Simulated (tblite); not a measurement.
Species: C5H13OSi (doublet state).
Z-matrix (Å and degrees, GFN2-xTB geometry), rows numbered from 1:
```
C 
C   1  1.4796
O   2  1.3416  1  118.53
Si  3  1.6275  2  132.82  1   168.01
C   4  1.8907  3  103.43  2   177.18
C   5  1.5237  4  111.51  3   178.10
C   6  1.5246  5  112.13  4   177.62
H   1  1.0974  2  111.89  3   -94.94
H   1  1.0876  2  109.56  3    24.66
H   1  1.0898  2  110.65  3   145.49
H   2  1.0770  1  121.67  3   165.28
H   4  1.4698  3  110.28  2   -62.05
H   4  1.4699  3  110.79  2    57.17
H   5  1.0918  4  110.26  3   -60.85
H   5  1.0916  4  110.82  3    56.61
H   6  1.0920  5  109.31  4   -60.88
H   6  1.0919  5  109.39  4    56.16
H   7  1.0881  6  110.44  5    59.30
H   7  1.0883  6  110.48  5   -60.46
H   7  1.0880  6  110.76  5   179.43
```

Computed values, GFN2-xTB/tblite, gas phase, harmonic and unscaled. This tight-binding method is rough: wavenumbers can miss measured ones by several per cent, in bad cases by 10 to 20. Modes of hydrogen on silicon can be 10 to 20 % off. One conformer, not necessarily the lowest. Open shells enter through the occupations alone, without spin polarisation, and single modes of such species can be off by tens of per cent.

Harmonic wavenumbers (cm⁻¹): 42.0, 59.8, 69.1, 71.8, 95.3, 130.8, 192.7, 234.7, 243.7, 340.2, 361.4, 407.7, 474.0, 597.9, 734.4, 748.1, 762.4, 794.7, 825.2, 839.3, 956.7, 1001.9, 1008.9, 1015.8, 1078.3, 1120.1, 1125.1, 1226.6, 1242.1, 1249.3, 1286.5, 1340.4, 1358.4, 1391.3, 1414.6, 1454.9, 1474.0, 1482.3, 1504.7, 1504.9, 1509.2, 2171.9, 2217.9, 2875.2, 2959.7, 2971.8, 2980.1, 2985.9, 2994.6, 3025.7, 3027.1, 3032.6, 3037.4, 3081.3.

A = 7337, B = 713.5, C = 666.7 MHz; mass 117.074 u (most abundant isotopes); point group C1, symmetry number 1; spin multiplicity 2.

Q: Zero-point energy?

A: Half the sum of the wavenumbers: 36066 cm⁻¹ = 103.12 kcal/mol.

Q: What is S at 500 K and 1 bar for an ideal gas of classical rigid rotors and harmonic oscillators?

A: Translation 42.78, rotation 30.45, vibration 57.93, spin (R ln 2) 1.38: S = 132.5 cal/(mol K).

Q: And Cp and H(500 K) − H(0)?

A: Cp = 58.24 cal/(mol K), of which vibrations give 50.29 (their classical limit is 54 R = 107.3); H(500 K) − H(0) = 17.71 kcal/mol without the zero-point energy, 13.74 from vibrations.

Q: How do the functions run with temperature in this model?

A: 
| T (K) | S (cal/(mol K)) | Cp (cal/(mol K)) | H − H(0) (kcal/mol) | G − H(0) (kcal/mol) | ln q(vib) |
| --- | --- | --- | --- | --- | --- |
| 50 | 61.8 | 16.4 | 0.58 | -2.51 | 0.93 |
| 100 | 75.1 | 22.3 | 1.55 | -5.95 | 2.85 |
| 298.15 | 107.3 | 40.1 | 7.72 | -24.29 | 9.51 |
| 373.15 | 117.1 | 47.3 | 11.00 | -32.71 | 11.74 |
| 750 | 159.4 | 74.3 | 34.42 | -85.14 | 21.96 |
| 1000 | 182.4 | 85.3 | 54.45 | -127.94 | 28.06 |

q(vib) and H(0) count from the zero-point level.

Q: Which modes carry the vibrational entropy at 500 K?

A: 42.0 cm⁻¹: 6.19; 59.8 cm⁻¹: 5.49; 69.1 cm⁻¹: 5.20; 71.8 cm⁻¹: 5.12; 95.3 cm⁻¹: 4.56; 130.8 cm⁻¹: 3.94 cal/(mol K); the other 48 give 27.42 together.

Hindered rotation and anharmonicity are outside this model. Other conformers, if any are populated, would add a mixing term that is left out. The structure is chiral; the term R ln 2 for an equal mix with its mirror image is left out.

The run took 0.6 s on an Arm Neoverse V2 with one thread (shared host). This covers the Hessian and the dipole derivatives.
